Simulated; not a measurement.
A nudged elastic band was laid between two geometries of CH$_{8}$BNO$_{2}$Si (14 atoms, charge 0, multiplicity 1).

Level of theory: RKS PBE0-D4/def2-SVP.

```yaml
movable_images: 9
climbing_image: yes
spring: 5.0 eV/Å²
optimiser: quadratic models (default)
start_path: through a guess of the saddle point
force_threshold: 0.05 eV/Å
iteration_limit: 32
end_points: relaxed
```

Image 0:

```xyz
14
Properties=species:S:1:pos:R:3
O 0.531 -2.568 1.043
B 0.102 -1.709 0.075
N 0.885 -0.571 -0.208
C 0.595 0.436 -1.177
O 0.269 1.680 -0.613
Si -0.839 1.851 0.628
H -0.068 -3.307 1.171
H -0.922 -1.893 -0.550
H 1.738 -0.424 0.324
H 1.463 0.616 -1.833
H -0.236 0.067 -1.806
H -0.293 1.429 1.954
H -1.158 3.304 0.675
H -2.080 1.061 0.346
```

Image 10:

```xyz
14
Properties=species:S:1:pos:R:3
O 0.096 -2.762 0.883
B -0.102 -1.769 -0.025
N 0.784 -0.681 -0.211
C 0.599 0.389 -1.143
O 0.340 1.623 -0.529
Si -0.842 1.837 0.635
H 0.896 -2.667 1.410
H -1.097 -1.835 -0.709
H 1.623 -0.589 0.355
H 1.502 0.537 -1.758
H -0.230 0.104 -1.815
H -0.433 1.295 1.967
H -1.029 3.309 0.747
H -2.120 1.179 0.221
```

(1) What changes between the two ends?

(2) What energy profile does the band end with?

(3) What is the geometry of the highest image?

(4) What are the harmonic wavenumbers there?

The band took 23 iterations and about 28 core-minutes.

Answers

(1) No bond is made or broken. The dihedral H7–O1–B2–N3 goes from 179 to 1°.

(2) It converged. The highest image is number 6 of 0 to 10, 9.7 kcal/mol above the first end and 7.5 kcal/mol above the last; the last end lies 2.2 kcal/mol above the first. A vibrational analysis at the climbing image gives one clearly imaginary mode, 581i cm⁻¹: a first-order saddle point.

```json
{"image": "0", "path coordinate (Å)": "0.00", "energy (kcal/mol)": "0.0", "dihedral H7–O1–B2–N3 (°)": "179"}
{"image": "1", "path coordinate (Å)": "0.29", "energy (kcal/mol)": "0.0", "dihedral H7–O1–B2–N3 (°)": "180"}
{"image": "2", "path coordinate (Å)": "0.59", "energy (kcal/mol)": "0.1", "dihedral H7–O1–B2–N3 (°)": "-180"}
{"image": "3", "path coordinate (Å)": "0.88", "energy (kcal/mol)": "0.7", "dihedral H7–O1–B2–N3 (°)": "-169"}
{"image": "4", "path coordinate (Å)": "1.17", "energy (kcal/mol)": "3.6", "dihedral H7–O1–B2–N3 (°)": "-143"}
{"image": "5", "path coordinate (Å)": "1.47", "energy (kcal/mol)": "7.6", "dihedral H7–O1–B2–N3 (°)": "-115"}
{"image": "6", "path coordinate (Å)": "1.76", "energy (kcal/mol)": "9.7", "dihedral H7–O1–B2–N3 (°)": "-85"}
{"image": "7", "path coordinate (Å)": "2.15", "energy (kcal/mol)": "6.2", "dihedral H7–O1–B2–N3 (°)": "-41"}
{"image": "8", "path coordinate (Å)": "2.53", "energy (kcal/mol)": "2.6", "dihedral H7–O1–B2–N3 (°)": "-7"}
{"image": "9", "path coordinate (Å)": "2.92", "energy (kcal/mol)": "2.3", "dihedral H7–O1–B2–N3 (°)": "0"}
{"image": "10", "path coordinate (Å)": "3.30", "energy (kcal/mol)": "2.2", "dihedral H7–O1–B2–N3 (°)": "1"}
```

(3) 
```xyz
14
Properties=species:S:1:pos:R:3
O 0.321 -2.612 1.150
B -0.035 -1.711 0.170
N 0.832 -0.667 -0.199
C 0.544 0.377 -1.135
O 0.348 1.625 -0.529
Si -0.857 1.932 0.591
H 0.851 -3.361 0.872
H -1.124 -1.759 -0.370
H 1.721 -0.572 0.285
H 1.380 0.507 -1.842
H -0.349 0.071 -1.709
H -0.562 1.333 1.927
H -0.917 3.413 0.718
H -2.165 1.396 0.100
```

(4) 581i, 47, 69, 139, 183, 195, 294, 440, 572, 682, 715, 748, 771, 784, 935, 956, 958, 977, 1010, 1109, 1143, 1177, 1222, 1282, 1335, 1430, 1492, 1555, 2221, 2235, 2270, 2564, 3047, 3109, 3612, 3972 cm⁻¹.

Run time: 15 min on 2 threads of Arm Neoverse V1, with other jobs on the host, peak memory 0.32 GiB.
